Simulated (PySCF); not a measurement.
C3H2F3, doublet (typed; the unrestricted solution is spin-contaminated), geometry from GFN2-xTB; HF/6-31G, IEF-PCM(water) (PySCF).

Starting point, a job that works:

The PySCF input:
```python
from pyscf import gto, scf, solvent

mol = gto.M(
    atom='''
F     2.637444   -0.202212    0.179389
C     1.421884    0.319453    0.005731
C     0.315763   -0.484001    0.119108
C    -0.969483   -0.051154   -0.039295
F    -2.033512   -0.833290    0.071734
F    -1.324679    1.196850   -0.322671
H     1.427290    1.372722   -0.217639
H     0.450451   -1.530642    0.348319
''',
    basis='6-31g',
    charge=0,
    spin=1,
    verbose=4,
)

mf = scf.UHF(mol)
mf = mf.PCM()
mf.with_solvent.method = 'IEF-PCM'
mf.with_solvent.eps = 78.3553
mf.kernel()
```

It converges to -412.89279 Eh.

Edit:
```diff
 mf.with_solvent.method = 'IEF-PCM'
-mf.with_solvent.eps = 78.3553
+mf.with_solvent.eps = 'water'
 mf.kernel()
```

What happens when this is run?

Eps was given the solvent's name. The program stops before any SCF cycle: `TypeError: unsupported operand type(s) for -: 'str' and 'float'`.

Edit:
```diff
 mf = scf.UHF(mol)
-mf = mf.PCM()
-mf.with_solvent.method = 'IEF-PCM'
-mf.with_solvent.eps = 78.3553
+mf.PCM()
 mf.kernel()
```

What happens when this is run?

mf.PCM() returns a new object, which wasn't kept. The run ends without an error, but with the wrong result: -412.88496 Eh against -412.89279 Eh for the correct input (4.91 kcal/mol).
